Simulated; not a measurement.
A set of 12 reactions (ligand exchange), with CCSD(T)/CBS values in kJ/mol:

```csv
reaction,ΔE
`[CH3][Al]([Br])[Br]` + H₂S → `[SH][Al]([Br])[Br]` + CH₄,-109.9
`[AlH2][C@H]1[SiH2][Si@@H]1S` + `NCN` → `NC[NH][AlH2]` + `S[SiH]1C[SiH2]1`,-53.9
`CCB(F)CC` + HCl → `CCB(F)Cl` + `CC`,-92.6
`FBC[CH2][AlH2]` + `[OH][InH2]` → `FB[O][InH2]` + `C[CH2][AlH2]`,-168.5
`[AlH2][C@H]1[SiH2][Si@@H]1S` + `O[SiH2][AlH2]` → `[AlH2][O][SiH2][AlH2]` + `S[SiH]1C[SiH2]1`,-115.6
`BC=C=C=C` + `CCO` → `BOCC` + `C=C=C=C`,-116.0
`OBF` + HBr → `FBBr` + H₂O,62.9
`[CH3][Nb]([CH3])(=[O])[OH]` + NH₃ → `[CH3][Nb]([NH2])(=[O])[OH]` + CH₄,-131.2
`OC([SiH3])O[SiH3]` + `[NH2][AlH2]` → `[AlH2][NH][SiH3]` + `OCO[SiH3]`,-72.8
`[SiH3][SiH2][GeH3]` + `NBO` → `NBO[SiH3]` + `[SiH3][GeH3]`,-80.6
`[SiH3][O][Sn][O][SiH3]` + `OBS` → `[SiH3]OBS` + `[OH][Sn][O][SiH3]`,21.0
`B[CH](O)[GeH3]` + NH₃ → `[NH2][GeH3]` + `BCO`,1.6
```

Program: an electronic-structure code. Geometries: PBE0-D4/def2-TZVP. ΔE: electronic, gas phase. CCSD(T)/CBS is the MP2 limit (def2-TZVPP, def2-QZVPP) plus CCSD(T) − MP2 in def2-TZVPP, frozen cores. This one scheme is used for every species. DFT in def2-TZVPP. B3LYP here is the variant with VWN-RPA as its local correlation; programs differ in this. Elements past krypton have def2 core potentials. For Br, Ge, In, Nb, Sn outer-core shells are correlated without core-valence functions, which leaves a few kJ/mol of doubt a bond. Scalar relativity is left out up to krypton. Each species was taken in one conformer, which may not be the lowest. Close contacts that the SMILES don't draw, and that count in the energies: O···B 1.68 Å in `BCO`.

**Question.** Give the mean, mean absolute and largest difference (level minus CCSD(T)/CBS, kJ/mol) for: r2SCAN-D4, ωB97M-V, B2PLYP, PBE0, B3LYP, HF/def2-TZVPP, MP2/def2-TZVPP, SCS-MP2/def2-TZVPP, CCSD/def2-TZVPP, MP2/def2-QZVPP, SCS-MP2/def2-QZVPP, HF/CBS(def2), MP2/CBS(def2), CCSD/CBS(def2). (An estimate is asked.)

**Answer.** The calculation gave: 
```csv
level,mean,mean absolute,largest
r2SCAN-D4,0.6,3.5,6.5
ωB97M-V,-0.1,2.6,7.6
B2PLYP,-3.5,4.9,-10.5
PBE0,2.6,3.8,16.0
B3LYP,-3.2,5.5,-14.4
HF/def2-TZVPP,-9.9,13.0,-28.2
MP2/def2-TZVPP,-2.0,2.7,-5.9
SCS-MP2/def2-TZVPP,-4.0,4.9,-12.0
CCSD/def2-TZVPP,-1.8,3.7,7.2
MP2/def2-QZVPP,-1.7,2.6,-6.5
SCS-MP2/def2-QZVPP,-3.7,4.3,-12.3
HF/CBS(def2),-10.2,13.3,-30.8
MP2/CBS(def2),-1.3,2.9,-5.6
CCSD/CBS(def2),-1.1,2.0,-4.5
```

The largest T1 diagnostic in the set is 0.022, for `[CH3][Nb]([NH2])(=[O])[OH]` (customary mark 0.02).

CCSD(T)/CBS is a level of theory with its own doubt, and the functionals carry their triple-zeta basis error, so these figures describe this set and don't rank the functionals.

Wall-clock times of runs on species here (2 to 16 atoms): PBE0-D4/def2-TZVPP single point (44 runs), 0.2 to 8 s each on 2 to 8 threads, plus one NVIDIA H100 GPU for one of the runs; wB97M-V/def2-TZVPP single point (44 runs), 0.55 to 21 s each on 2 to 8 threads, plus one NVIDIA H100 GPU for one of the runs; MP2/def2-QZVPP single point (32 runs), 4.2 to 44 s each on 2 to 8 threads, plus one NVIDIA H100 GPU for one of the runs; PBE0-D4/def2-TZVP vibrational analysis (41 runs), 0.8 s to 3.4 min each on 2 to 8 threads, plus one NVIDIA H100 GPU for one of the runs. They ran on various AMD EPYC, Arm Neoverse and Intel Xeon processors (where recorded). Some hosts and some GPUs were shared with other jobs. The program was a development build.
